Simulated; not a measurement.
Start from `C[CH](C)[In]([F])[CH](C)C` and change one atom or group to get `C[CH](C)[In]([CH](C)C)[CH](C)C`.

PBE0-D4/def2-TZVP geometries, multiplicity 1. Each molecule was computed in one conformer, which needn't be the lowest.

Elements past krypton have def2 core potentials.

```
                               property  `C[CH](C)[In]([F])[CH](C)C`
      HOMO energy (PBE/def2-TZVPP) / eV                        -5.61
HOMO–LUMO gap (ωB97M-V/def2-TZVPP) / eV                         9.03
  LUMO energy (ωB97M-V/def2-TZVPP) / eV                         0.29
     LUMO energy (PBE0/def2-TZVPP) / eV                        -1.07
  HOMO energy (ωB97M-V/def2-TZVPP) / eV                        -8.74
     HOMO energy (PBE0/def2-TZVPP) / eV                        -6.68
```

Question: What does the change do to each property? (An estimate is asked.)

Answer: Computed: 
```csv
property,`C[CH](C)[In]([CH](C)C)[CH](C)C`,shift
HOMO energy (PBE/def2-TZVPP) / eV,-4.98,0.63
HOMO–LUMO gap (ωB97M-V/def2-TZVPP) / eV,8.54,-0.49
LUMO energy (ωB97M-V/def2-TZVPP) / eV,0.37,0.08
LUMO energy (PBE0/def2-TZVPP) / eV,-0.99,0.08
HOMO energy (ωB97M-V/def2-TZVPP) / eV,-8.17,0.57
HOMO energy (PBE0/def2-TZVPP) / eV,-6.04,0.64
```

With PBE0 the HOMO rises by 0.64 eV and the LUMO rises by 0.08 eV, so the gap narrows by about 0.56 eV. PBE moves the HOMO by 0.63 eV and ωB97M-V by 0.57 eV.

Positive LUMOs are unbound, so they and the gaps depend on the basis.

Wall-clock times of runs on species here (22 to 31 atoms): PBE0-D4/def2-TZVPP single point (2 runs), 2.9 to 7.5 s each; B97M-V/def2-TZVPP single point (2 runs), 4.6 to 6 s each; wB97M-V/def2-TZVPP single point (2 runs), 4.8 to 7 s each; PBE0-D4/def2-TZVP relaxation (2 runs), 36 s to 1.9 min each. They ran on one NVIDIA H100 GPU, with 4 to 11 threads of AMD EPYC 7R13. The hosts and some GPUs were shared with other jobs. The program was a development build.
